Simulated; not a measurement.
Results of a calculation; reference values are marked as such.
The molybdenum ion Mo20+, configuration [Ar] 3d4.

Level of theory: scalar-relativistic Kohn-Sham, PBE, spin-polarised, spherical densities, point nucleus; open shells are filled with parallel spins first (spin-orbit coupling, left out, can overturn this in heavy ions) (a radial shooting solver on a logarithmic mesh with Libxc functionals).

Energy parts (Ry):
part                        energy
total                  -7661.00247
kinetic                 7913.87592
electron-nucleus      -17280.68279
Hartree                 1906.03778
exchange-correlation    -200.23338

Orbitals (lengths in bohr, moments of r in powers of bohr):
| orbital | occ. | eigenvalue (Ry) | <1/r> | <r^4> | <r> | <r^2> |
|---|---|---|---|---|---|---|
| 1s up | 1 | -1510.251 | 43.55 | 7.210e-06 | 0.03517 | 0.001669 |
| 1s down | 1 | -1510.247 | 43.55 | 7.209e-06 | 0.03517 | 0.001669 |
| 2s up | 1 | -258.8126 | 9.838 | 0.001305 | 0.1531 | 0.02761 |
| 2s down | 1 | -258.1436 | 9.858 | 0.001296 | 0.1529 | 0.02752 |
| 2p up | 3 | -237.1493 | 9.557 | 0.0009319 | 0.1334 | 0.02172 |
| 2p down | 3 | -236.6504 | 9.574 | 0.0009236 | 0.1331 | 0.02162 |
| 3s up | 1 | -81.05829 | 3.643 | 0.04977 | 0.4005 | 0.1827 |
| 3s down | 1 | -80.23822 | 3.621 | 0.05058 | 0.4021 | 0.1841 |
| 3p up | 3 | -73.98336 | 3.507 | 0.05006 | 0.3944 | 0.1796 |
| 3p down | 3 | -73.13966 | 3.484 | 0.05108 | 0.3964 | 0.1814 |
| 3d up | 4 | -63.37563 | 3.326 | 0.04011 | 0.3604 | 0.1519 |
| 3d down | 0 | -62.37105 | 3.309 | 0.04150 | 0.3629 | 0.1542 |
| 4s up | 0 | -37.88717 | 1.760 | 0.7631 | 0.8143 | 0.7436 |
| 4s down | 0 | -37.61044 | 1.750 | 0.7771 | 0.8180 | 0.7503 |
| 4p up | 0 | -35.21206 | 1.693 | 0.8424 | 0.8292 | 0.7760 |
| 4p down | 0 | -34.93588 | 1.684 | 0.8602 | 0.8335 | 0.7841 |

The highest occupied level is 3d up at -862.27 eV. For comparison, the ionisation energy in NIST's Atomic Spectra Database is 890 eV (theoretical). In exact Kohn-Sham theory the highest level is minus the ionisation energy, but local and semilocal functionals leave it too shallow, through self-interaction and a potential that decays too fast; potentials with the right tail come closer. Summed over all electrons, <r^2> = 2.246 bohr^2, which gives a Langevin (diamagnetic) susceptibility term of -1.78 x 10^-6 cm^3/mol.

Time and hardware: the calculation behind this needed 0.19 s of wall time on one thread (processor not recorded).
